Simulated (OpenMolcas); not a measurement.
Nb4+ with 6 ligands (cyanide (C-bound)) in octahedral coordination (Oh). A charge of +0.333 e stands 3.2 Å behind each ligand. Ligand basis ANO-RCC-VDZP.

| Item | Value |
| --- | --- |
| Program | OpenMolcas 26.06 |
| Method | CASSCF |
| Basis | ANO-RCC-VTZP [7s6p4d2f1g] |
| Scalar Hamiltonian | DKH2, point nucleus |
| Active space | 1 electron in 5 orbitals (4d) |
| State averaging | 2S+1 = 2 even, 5 roots |
| Spin-orbit coupling | RASSI with atomic mean-field integrals over the reference wave functions |

All ligands move together. At R = 2.06 Å the first state of the same spin is 57811 cm-1, and at R = 2.11 Å it is 52423 cm-1.

Problem. A third run gives 65257 cm-1. What distance was it run at?

Solution. With a power law R^-n the two known points give n = -ln(52423 / 57811) / ln(2.11 / 2.06) = 4.08. Then R = 2.06 × (57811 / 65257)^(1/4.08) = 2.000 Å. The run was at 1.99 Å, so the estimate is off by +0.010 Å.

An orbital triplet at a regular site is open to Jahn-Teller coupling, which can distort the site and quench the lowest spin-orbit gaps and is left out. With metal d orbitals alone the field can be off either way by tens of per cent. Ligand-to-metal charge-transfer states are missing. No π* orbital is active, which lowers the field, and the bond length is a model value, so 10Dq can be off either way by tens of per cent, and charge-transfer states below the high d-d states are missing. The least metal-like active orbital is 68 % on the metal (Löwdin) and no ligand orbital is active, so the numbers are rough (holds for R = 1.99). The least metal-like active orbital is 72 % on the metal (Löwdin) and no ligand orbital is active, so the numbers are rough (holds for R = 2.06; R = 2.11). No measured value stands beside these numbers; the geometry was imposed, not optimised, and the real ion may take another.

Run times: 3 timed runs behind this (inputs of 13 atoms) needed 42 to 63 s of wall time each, on one thread of Arm Neoverse V1 or Arm Neoverse V2. Launch command: `OMP_NUM_THREADS=1 MOLCAS_MEM=2457 MOLCAS_PROJECT=a pymolcas a.inp > a.log`. The hosts were shared with other jobs, which can slow a run.
